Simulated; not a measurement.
All-electron atom: Rn in [Hg] 6p5 7p1 (not the ground configuration). Method: Dirac Kohn-Sham, BLYP, spin-unpolarised, spherical densities, point nucleus; open shells fill j = l - 1/2 first; computed with a radial shooting solver on a logarithmic mesh with Libxc functionals. Some entries of the table are withheld. Estimate them.

| orbital | occ. | eigenvalue (eV) | <1/r> (bohr^-1) |
|---|---|---|---|
| 1s1/2 | 2 | -98469.04 | 109.5 |
| 2s1/2 | 2 | -17916.73 | 27.30 |
| 2p1/2 | 2 | -17234.34 | 27.21 |
| 2p3/2 | 4 | -14481.89 | 21.08 |
| 3s1/2 | 2 | -4396.562 | 9.983 |
| 3p1/2 | 2 | -4087.988 | 9.884 |
| 3p3/2 | 4 | -3465.443 | 8.273 |
| 3d3/2 | 4 | (1) | 8.176 |
| 3d5/2 | 6 | (2) | 7.830 |
| 4s1/2 | 2 | -1051.325 | (3) |
| 4p1/2 | 2 | (4) | (5) |
| 4p3/2 | 4 | (6) | (7) |
| 4d3/2 | 4 | (8) | 3.400 |
| 4d5/2 | 6 | (9) | 3.279 |
| 4f5/2 | 6 | (10) | 2.974 |
| 4f7/2 | 8 | (11) | 2.929 |
| 5s1/2 | 2 | -205.6621 | 1.824 |
| 5p1/2 | 2 | -156.4854 | 1.706 |
| 5p3/2 | 4 | -123.7132 | 1.502 |
| 5d3/2 | 4 | -53.4390 | 1.249 |
| 5d5/2 | 6 | -49.0127 | 1.204 |
| 6s1/2 | 2 | -26.2891 | 0.7088 |
| 6p1/2 | 2 | -14.5585 | 0.5972 |
| 6p3/2 | 3 | -10.6518 | 0.5157 |
| 7p1/2 | 1 | -1.1463 | 0.1616 |
| 7p3/2 | 0 | -0.9187 | 0.1429 |

Answer. 
(1) 3d3/2 eigenvalue (eV): -2966.317
(2) 3d5/2 eigenvalue (eV): -2836.038
(3) 4s1/2 <1/r> (bohr^-1): 4.258
(4) 4p1/2 eigenvalue (eV): -915.5193
(5) 4p1/2 <1/r> (bohr^-1): 4.146
(6) 4p3/2 eigenvalue (eV): -759.0062
(7) 4p3/2 <1/r> (bohr^-1): 3.589
(8) 4d3/2 eigenvalue (eV): -539.7767
(9) 4d5/2 eigenvalue (eV): -510.6369
(10) 4f5/2 eigenvalue (eV): -224.4377
(11) 4f7/2 eigenvalue (eV): -217.3964

Cost: the run behind this took 0.27 s on one thread (processor not recorded).
